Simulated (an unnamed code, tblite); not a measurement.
Cost and result up the ladder for [W(C7H7)(CO)3]+ (C₁₀H₇O₃W⁺) (21 atoms). The state is a singlet with charge 1. Geometry: r2SCAN-D4/def2-SVP.

```xyz
21

W    -0.343    0.498   -0.230
C     0.999    0.069    1.682
C    -0.184   -0.680    1.831
C    -0.819   -1.527    0.869
C    -0.401   -1.877   -0.435
C     0.724   -1.374   -1.143
C     1.766   -0.508   -0.700
C     1.862    0.154    0.542
H     1.249    0.736    2.512
H    -0.736   -0.523    2.762
H    -1.794   -1.922    1.171
H    -1.087   -2.506   -1.009
H     0.782   -1.669   -2.195
H     2.513   -0.235   -1.451
H     2.677    0.880    0.628
C     0.023    2.492   -0.012
O     0.238    3.609    0.116
C    -2.290    0.972    0.133
O    -3.386    1.228    0.342
C    -0.777    0.964   -2.161
O    -1.016    1.217   -3.252
```

The unnamed code on 4 threads of Arm Neoverse V2 on a shared host; xTB runs through tblite. Times are rough, summed over both states, and most runs start from the orbitals of an earlier one. PBE0-D4/def2-SVP serves as the yardstick here, not as an exact answer. The other state is a doublet.

In the def2 sets W takes a core potential; there is no spin–orbit coupling. The xTB rows come from tblite.

Raw xTB energies of ions are shifted by several eV.

| level | functions | wall time | vertical IE (eV) | difference from PBE0-D4/def2-SVP (eV) |
| --- | --- | --- | --- | --- |
| GFN1-xTB | 75 | – | 18.34 | 5.89 |
| GFN2-xTB | 68 | – | 17.01 | 4.56 |
| PBE-D4/def2-SVP | 249 | 20 s | 12.45 | 0.00 |
| PBE0-D4/def2-SVP | 249 | 38 s | 12.45 | 0.00 |
